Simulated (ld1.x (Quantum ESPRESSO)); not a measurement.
## Pseudopotential generation for nitrogen (N): PAW, PBE, non-relativistic.

Input for ld1.x (Quantum ESPRESSO) 7.5:

```
&input
   title='N', zed=7., rel=0, dft='PBE', iswitch=3,
   config='[He] 2s2 2p2 3d-2',
   nld=3, rlderiv=2.45, eminld=-4.0, emaxld=5.0, deld=0.02
 /
 &inputp
   pseudotype=3, lpaw=.true., tm=.true., lloc=-2, rcloc=1.20,
   nlcc=.false.,
   which_augfun='BESSEL', rmatch_augfun=0.85,
   file_pseudopw='N.UPF', file_wfcaegen='ae.wfc', file_wfcncgen='nc.wfc', file_beta='beta', file_chi='chi', file_wfcusgen='us.wfc'
 /
5
2S  1  0   2.00   0.00  0.75  1.05  0.0
2S  1  0   0.00   2.90  0.75  1.05  0.0
2P  2  1   2.00   0.00  1.75  2.20  0.0
2P  2  1   0.00  -1.20  1.75  2.20  0.0
3D  3  2  -2.00  -0.10  1.90  2.25  0.0
 &test
   configts(1)='2s2 2p2'
 /
```

Command:

```bash
ld1.x < N.in > N.out
```

Output (shortened: banner, matrices, multipoles, cross overlaps and the repeated all-electron block are left out):

```
Program LD1 v.7.5

     !!!!!!!!!!!!!!!!!!! WARNING !!!!!!!!!!!!!!!!!!!!!!!
     Message from routine ld1_readin:
     US requires at least two energies per channel 3D
     !!!!!!!!!!!!!!!!!!!!!!!!!!!!!!!!!!!!!!!!!!!!!!!!!!!
     --------------------------- All-electron run ----------------------------

     N

     atomic number is  7.00
     dft =PBE   lsd =0 sic =0 latt =0  beta=0.20 tr2=1.0E-14
     Exchange-correlation= PBE
                           (   1   4   3   4   0   0   0)
     mesh =1085 r(mesh) =  99.89202 a.u. xmin = -7.00 dx = 0.01250
     1 Ry =  13.60569312 eV

     n l     nl                  e(Ry)          e(Ha)          e(eV)
     1 0     1S 1( 2.00)       -29.5050       -14.7525      -401.4366
     2 0     2S 1( 2.00)        -2.3838        -1.1919       -32.4337
     2 1     2P 1( 2.00)        -1.5209        -0.7605       -20.6935

     final scf error:  6.5E-15 reached in  23 iterations

     Etot =    -107.843157 Ry,     -53.921579 Ha,   -1467.280906 eV

     Ekin =     107.554320 Ry,      53.777160 Ha,    1463.351076 eV
     Encl =    -247.528348 Ry,    -123.764174 Ha,   -3367.794740 eV
     Eh   =      44.493825 Ry,      22.246912 Ha,     605.369323 eV
     Exc  =     -12.362954 Ry,      -6.181477 Ha,    -168.206564 eV

     normalization and overlap integrals

     s(1S/1S) =  1.000000  <r> =   0.2298  <r2> =    0.0714  r(max) =   0.1483
     s(2S/2S) =  1.000000  <r> =   1.2456  <r2> =    1.8569  r(max) =   0.9916
     s(2P/2P) =  1.000000  <r> =   1.2761  <r2> =    2.0631  r(max) =   0.9200

     ------------------------ End of All-electron run ------------------------

     --------------------- Generating PAW atomic setup --------------------

      Generating local potential from pseudized AE potential:
      Matching radius rcloc =   1.2000
      Enforcing V''(0)=0 (lloc=-2)

      Local pseudo, rcloc= 1.196 Estimated cut-off energy=    20.91 Ry

      Computing core charge for PAW:

       r > 0.42 : true rho core
       r < 0.42 : rho core = a sin(br)/r    a=   7.12  b=   6.12

      Integrated core pseudo-charge :   0.70
      Wfc-us  2S rcutus= 1.056  Estimated cut-off energy=    40.48 Ry
      Wfc-us  2S rcutus= 1.056  Estimated cut-off energy=    54.44 Ry
      Wfc-us  2P rcutus= 2.179  Estimated cut-off energy=    17.29 Ry
      Wfc-us  2P rcutus= 2.179  Estimated cut-off energy=    22.45 Ry
      Wfc-us  3D rcutus= 2.235  Estimated cut-off energy=    20.98 Ry

     Required augmentation: BESSEL   radius:    0.850000
     Suggested rho cutoff for augmentation: 136.30 Ry

     Estimated PAW energy =  -26.594262 Ryd

     ------------------- End of pseudopotential generation -------------------

     Computing logarithmic derivative in   2.45434
     Computing logarithmic derivative in   2.45434
     Computing the partial wave expansion
     R is outside the sphere for l=    0 j= 0.00
     R is outside the sphere for l=    0 j= 0.00
     R is outside the sphere for l=    1 j= 0.00
     R is outside the sphere for l=    1 j= 0.00
     R is outside the sphere for l=    2 j= 0.00

     ---------------------- Testing the pseudopotential ----------------------

     N

     atomic number is  7.00   valence charge is  5.00
     dft = SLA  PW   PBX  PBC   lsd =0 sic =0 latt =0  beta=0.20 tr2=1.0E-14
     mesh =1085 r(mesh) =  99.89202 xmin = -7.00 dx = 0.01250

     n l     nl             e AE (Ry)        e PS (Ry)    De AE-PS (Ry)
     1 0     2S   1( 2.00)       -2.38383       -2.38383        0.00000
     2 1     2P   1( 2.00)       -1.52095       -1.52095        0.00000

     eps = 3.6E-22  iter =  1

     Etot =    -107.843157 Ry,     -53.921579 Ha,   -1467.280906 eV
     Etotps =   -26.594262 Ry,     -13.297131 Ha,    -361.833369 eV

     Ekin =      19.458229 Ry,       9.729115 Ha,     264.742695 eV
     Encl =     -45.279685 Ry,     -22.639842 Ha,    -616.061496 eV
     Ehrt =      11.590148 Ry,       5.795074 Ha,     157.691996 eV
     Ecxc =     -12.362954 Ry,      -6.181477 Ha,    -168.206564 eV

     ---------------------- End of pseudopotential test ----------------------
```

Generation and configuration tests took about 3 s on one core of a shared server CPU.

Transferability test of the new file with ld1.x, input:

```
&input
   title='N', zed=7., rel=0, dft='PBE', iswitch=2,
   config='[He] 2s2 2p2 3d-2'
 /
 &test
   file_pseudo='N.UPF', nconf=8,
   configts(1)='2s2 2p2',
   configts(2)='2s2 2p3',
   configts(3)='2s2 2p1',
   configts(4)='2s2 2p0',
   configts(5)='2s0 2p5',
   configts(6)='2s2 2p2.5',
   configts(7)='2s2 2p3.3',
   configts(8)='2s1 2p3'
 /
```

```bash
ld1.x < N.test.in > N.test.out
```

Pseudopotential blocks of its output, shortened (energy terms left out; the distinct warnings before each block abridged to one line each):

```
     ---------------------- Testing the pseudopotential ----------------------

     n l     nl             e AE (Ry)        e PS (Ry)    De AE-PS (Ry)
     1 0     2S   1( 2.00)       -2.38383       -2.38383       -0.00000
     2 1     2P   1( 2.00)       -1.52095       -1.52095       -0.00000

     eps = 3.3E-18  iter =  1

     Etot =    -107.843157 Ry,     -53.921579 Ha,   -1467.280906 eV
     Etotps =   -26.594262 Ry,     -13.297131 Ha,    -361.833369 eV

     ---------------------- End of pseudopotential test ----------------------

          ---------------------- Testing the pseudopotential ----------------------

     n l     nl             e AE (Ry)        e PS (Ry)    De AE-PS (Ry)
     1 0     2S   1( 2.00)       -1.36397       -1.36312       -0.00084
     2 1     2P   1( 3.00)       -0.52146       -0.52182        0.00036

     eps = 7.5E-15  iter =  9

     Etot =    -108.842527 Ry,     -54.421263 Ha,   -1480.878020 eV
     Etotps =   -27.593767 Ry,     -13.796884 Ha,    -375.432329 eV
     dEtot_ae =      -0.999369 Ry
     dEtot_ps =      -0.999505 Ry,   Delta E=       0.000136 Ry

     ---------------------- End of pseudopotential test ----------------------

          ---------------------- Testing the pseudopotential ----------------------

     n l     nl             e AE (Ry)        e PS (Ry)    De AE-PS (Ry)
     1 0     2S   1( 2.00)       -3.61062       -3.61272        0.00210
     2 1     2P   1( 1.00)       -2.75729       -2.75712       -0.00016

     eps = 1.3E-15  iter =  8

     Etot =    -105.722073 Ry,     -52.861037 Ha,   -1438.422085 eV
     Etotps =   -24.473232 Ry,     -12.236616 Ha,    -332.975290 eV
     dEtot_ae =       2.121084 Ry
     dEtot_ps =       2.121030 Ry,   Delta E=       0.000055 Ry

     ---------------------- End of pseudopotential test ----------------------

          Warning: convergence not achieved
     ---------------------- Testing the pseudopotential ----------------------

     n l     nl             e AE (Ry)        e PS (Ry)    De AE-PS (Ry)
     1 0     2S   1( 2.00)       -5.00389       -5.00442        0.00053
     2 1     2P   1( 0.00)       -4.19515       -4.18717       -0.00798  !

     eps = 3.3E+00  iter =201

     Etot =    -102.261414 Ry,     -51.130707 Ha,   -1391.337422 eV
     Etotps =   -21.013402 Ry,     -10.506701 Ha,    -285.901900 eV
     dEtot_ae =       5.581743 Ry
     dEtot_ps =       5.580860 Ry,   Delta E=       0.000883 Ry

     ---------------------- End of pseudopotential test ----------------------

          ---------------------- Testing the pseudopotential ----------------------

     n l     nl             e AE (Ry)        e PS (Ry)    De AE-PS (Ry)
     1 0     2S   1( 0.00)       -1.42642       -1.42777        0.00135
     2 1     2P   1( 5.00)       -0.58013       -0.58044        0.00031

     eps = 8.1E-15  iter = 12

     Etot =    -107.153490 Ry,     -53.576745 Ha,   -1457.897501 eV
     Etotps =   -25.906638 Ry,     -12.953319 Ha,    -352.477762 eV
     dEtot_ae =       0.689668 Ry
     dEtot_ps =       0.687624 Ry,   Delta E=       0.002043 Ry

     ---------------------- End of pseudopotential test ----------------------

          ---------------------- Testing the pseudopotential ----------------------

     n l     nl             e AE (Ry)        e PS (Ry)    De AE-PS (Ry)
     1 0     2S   1( 2.00)       -1.84441       -1.84382       -0.00059
     2 1     2P   1( 2.50)       -0.98849       -0.98863        0.00014

     eps = 8.1E-18  iter =  9

     Etot =    -108.467959 Ry,     -54.233980 Ha,   -1475.781768 eV
     Etotps =   -27.219083 Ry,     -13.609541 Ha,    -370.334486 eV
     dEtot_ae =      -0.624802 Ry
     dEtot_ps =      -0.624821 Ry,   Delta E=       0.000019 Ry

     ---------------------- End of pseudopotential test ----------------------

          ---------------------- Testing the pseudopotential ----------------------

     n l     nl             e AE (Ry)        e PS (Ry)    De AE-PS (Ry)
     1 0     2S   1( 2.00)       -1.10976       -1.10882       -0.00094
     2 1     2P   1( 3.30)       -0.27756       -0.27799        0.00043

     eps = 5.1E-15  iter = 14

     Etot =    -108.961629 Ry,     -54.480814 Ha,   -1482.498481 eV
     Etotps =   -27.712985 Ry,     -13.856492 Ha,    -377.054369 eV
     dEtot_ae =      -1.118471 Ry
     dEtot_ps =      -1.118723 Ry,   Delta E=       0.000252 Ry

     ---------------------- End of pseudopotential test ----------------------

          ---------------------- Testing the pseudopotential ----------------------

     n l     nl             e AE (Ry)        e PS (Ry)    De AE-PS (Ry)
     1 0     2S   1( 1.00)       -2.39183       -2.39263        0.00080
     2 1     2P   1( 3.00)       -1.52792       -1.52950        0.00158

     eps = 7.0E-15  iter =  8

     Etot =    -106.979731 Ry,     -53.489866 Ha,   -1455.533395 eV
     Etotps =   -25.731289 Ry,     -12.865644 Ha,    -350.092019 eV
     dEtot_ae =       0.863426 Ry
     dEtot_ps =       0.862973 Ry,   Delta E=       0.000453 Ry

     ---------------------- End of pseudopotential test ----------------------
```
